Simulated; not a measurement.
Reactions of BCl$_{3}$F$_{2}$Si (`FB(F)[Si](Cl)(Cl)Cl`).

Computed with an electronic-structure code on PBE0-D4/def2-TZVP structures; ΔE is electronic, products minus reactants. CCSD(T)/CBS adds triple-zeta CCSD(T) − MP2 to the extrapolated MP2 energy (def2 sets, frozen cores). This one scheme is used for every species. Functionals use def2-TZVPP. No spin–orbit coupling; open shells (•) take unrestricted orbitals. def2 core potentials past Kr. For Br, I outer-core shells are correlated without core-valence functions, which leaves a few kJ/mol of doubt a bond. Scalar relativity is left out up to krypton. Each species was taken in one conformer, which may not be the lowest.

```tsv
reaction	B2PLYP (kJ/mol)
`FB(F)[Si](Cl)(Cl)Cl` + HBr → `FB(F)Br` + `Cl[SiH](Cl)Cl`	-92
`FB(F)[Si](Cl)(Cl)Cl` → `F[B]F`• + `Cl[Si](Cl)Cl`•	356
`FB(F)[Si](Cl)(Cl)Cl` + H–F → `FB(F)F` + `Cl[SiH](Cl)Cl`	-173
`FB(F)[Si](Cl)(Cl)Cl` + `C=CS` → `C=CS[Si](Cl)(Cl)Cl` + `FBF`	-78
`FB(F)[Si](Cl)(Cl)Cl` + `OB(O)O` → `OB(O)O[Si](Cl)(Cl)Cl` + `FBF`	-136
`FB(F)[Si](Cl)(Cl)Cl` + HI → `FB(F)I` + `Cl[SiH](Cl)Cl`	-75
`FB(F)[Si](Cl)(Cl)Cl` + `CC(C)N` → `CC(C)N[Si](Cl)(Cl)Cl` + `FBF`	-103
`FB(F)[Si](Cl)(Cl)Cl` + `N[SiH3]` → `FB(F)N[SiH3]` + `Cl[SiH](Cl)Cl`	-144
`FB(F)[Si](Cl)(Cl)Cl` → `FB(F)Cl` + `Cl[Si]Cl`	126
`FB(F)[Si](Cl)(Cl)Cl` + H₂ → `FB[Si](Cl)(Cl)Cl` + H–F	141
```

Task: Give the CCSD(T)/CBS values in the same order. (Best estimate.)

Result: the program gave: -91, 380, -163, -86, -137, -74, -108, -142, 142, 135 kJ/mol.

Largest T1 diagnostic: 0.015, for `F[B]F`•.

Wall-clock times of runs on species here (2 to 16 atoms): PBE0-D4/def2-TZVPP single point (23 runs), 0.05 to 8 s each on 2 to 4 threads, plus one NVIDIA H100 GPU for 3 of the runs; PBE0-D4/def2-TZVP vibrational analysis (20 runs), 0.15 s to 4.8 min each on 2 to 4 threads, plus one NVIDIA H100 GPU for one of the runs. They ran on various AMD EPYC, Arm Neoverse and Intel Xeon processors (where recorded). Some hosts and some GPUs were shared, and the program was a development build.
